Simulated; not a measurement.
Reactions of CH2F4Ge (`[F][GeH2][C](F)(F)F`).

Calculated with an electronic-structure code (gas phase, PBE0-D4/def2-TZVP geometries, no zero-point term in ΔE). CCSD(T)/CBS is the MP2 limit (def2-TZVPP, def2-QZVPP) plus CCSD(T) − MP2 in def2-TZVPP, frozen cores. This one scheme is used for every species. For Ga, Ge outer-core shells are correlated without core-valence functions, which leaves a few kJ/mol of doubt a bond. Scalar relativity is left out up to krypton. One conformer a species, not always the lowest.

(1) Order these by ΔE at CCSD(T)/CBS, lowest first. (Estimate.)
A. `[F][GeH2][C](F)(F)F` + HCl → `[F][GeH2][Cl]` + `FC(F)F`
B. `[F][GeH2][C](F)(F)F` + CH₃NH₂ → `CNC(F)(F)F` + `[F][GeH3]`
C. `[F][GeH2][C](F)(F)F` + `[OH][GeH3]` → `[F][GeH2][O][GeH3]` + `FC(F)F`
D. `[F][GeH2][C](F)(F)F` + `[GaH3]` → `[F][GeH2][GaH2]` + `FC(F)F`
E. `[F][GeH2][C](F)(F)F` + `OBF` → `FBOC(F)(F)F` + `[F][GeH3]`

Largest T1 diagnostic: 0.013, for `[GaH3]`.

Results:

(1) A (-1.28 eV), C (-1.09 eV), D (-0.86 eV), B (-0.37 eV), E (+0.04 eV).

Wall times of runs on species here: PBE0-D4/def2-TZVP vibrational analysis (12 runs), 1.5 s to 2.9 min each. They ran on 2 to 4 threads of various AMD EPYC, Arm Neoverse and Intel Xeon processors (where recorded). Some shared hosts; development build.
